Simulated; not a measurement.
The nuclear charge of neutral neptunium is varied continuously with 93 electrons held in [Rn] 5f4 6d1 7s2. All-electron calculation, scalar-relativistic Kohn-Sham, LDA (Slater exchange, Perdew-Wang correlation), spin-polarised, spherical densities, point nucleus; open shells are filled with parallel spins first (spin-orbit coupling, left out, can overturn this in heavy ions). Program: a radial shooting solver on a logarithmic mesh with Libxc functionals. By the Hellmann-Feynman theorem dE/dZ = E(electron-nucleus)/Z, the electronic potential at the nucleus. The scalar-relativistic energy here is not variational (the density holds large components alone), so the two differ by a part that grows with Z.

Z,E (hartree),E(electron-nucleus)/Z (hartree),HOMO,e(HOMO) (eV),<r> HOMO (bohr)
92.8,-28594.3483,-781.867,6d,-1.499,3.318
93,-28753.1377,-784.757,6d,-2.769,3.133
93.2,-28912.5254,-787.650,6d,-4.150,2.987
93.4,-29072.5125,-790.549,6d,-5.630,2.867
93.6,-29233.1005,-793.453,6d,-7.199,2.766
93.8,-29394.2905,-796.364,6d,-8.849,2.678
94,-29556.0843,-799.281,6d,-10.575,2.600

The central difference of E at Z = 93 is -795.443 hartree, to compare with the third column; the second derivative is -15 hartree.

Cost: 7 timed runs behind this took 0.36 to 0.41 s of wall time each (median 0.37 s), on one thread (processor not recorded).
